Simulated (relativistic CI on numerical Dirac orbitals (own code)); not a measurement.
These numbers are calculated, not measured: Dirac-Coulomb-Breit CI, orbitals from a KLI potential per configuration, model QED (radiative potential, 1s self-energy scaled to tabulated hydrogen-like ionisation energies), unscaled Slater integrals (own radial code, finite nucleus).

The strongest absorption lines from the ground level of an ion, among the configurations computed and to levels below about 5890 eV (vacuum wavelength in nm, gf): 0.23519 (0.28), 0.23639 (1.1), 0.23678 (0.28), 0.47253 (1.4), 0.47677 (1.2), 0.47805 (1.7), 1.4442 (1), 1.4561 (0.51).

Which ion is it?
A. Sg87+
B. Nh96+
C. Es82+
D. Sg89+

D. Sg89+ has 17 electrons and the ground level 3s2.3p5 2P°_3/2; the strongest line goes to 3s2.3p4.3d 2D_5/2. The pattern of lines fixes the number of electrons, and along that sequence the line energies rise steadily with the charge (about as its square where n changes within one kind of shell, about linearly where n is kept but much faster in heavy ions where fine structure, which grows about as Z⁴, sets the gap, and irregularly where shells cross), which fixes Z. Configurations outside the model, such as inner-shell arrays, can give stronger lines. At this charge energies of transitions that change n are usually good to better than 1 %, and those within a shell (Δn = 0) to a few per cent.

LS names give the leading component of a level, which can be under half, so a name can repeat, a term be missing and a line seem to break the LS rules.

The run behind this took 0.9 s of wall time on one thread of Intel Xeon 6975P-C (Granite Rapids). The host was shared with other jobs, which can slow a run.
